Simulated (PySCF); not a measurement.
Zn(Et)2 (C₄H₁₀Zn), SMILES [CH2](C)[Zn][CH2]C.

Coordinates come from a PBE-D3(BJ)/def2-SVP optimisation. The isomer is the one that the SMILES or the coordinates give; other isomers of the formula were not compared. Other conformers were not sampled.

Two levels are set side by side: PBE/def2-TZVP (PySCF) and PBE0/def2-TZVP (PySCF). Same geometry, gas phase. Differences are taken from unrounded values.

| quantity | PBE0 | PBE | PBE minus PBE0 |
|---|---|---|---|
| orbital gap (eV) | 6.45 | 4.63 | -1.82 |
| highest occupied level (eV) | -6.51 | -5.42 | 1.09 |
| lowest empty level (eV) | -0.06 | -0.79 | -0.73 |
| dipole moment (D) | 0.10 | 0.08 | -0.02 |
| mean polarisability (bohr³) | 76.8 | 80.3 | 3.6 |

PBE's occupied levels lie high since its potential decays too fast outside the molecule; exact exchange lowers them and widens the gap. Loosely held outer electrons make PBE densities more polarisable. Differences between two approximate levels are no errors against the true value.

Rough cost on one machine, each run with all the roots and properties that it gave: PBE0 against PBE within a factor of 2.
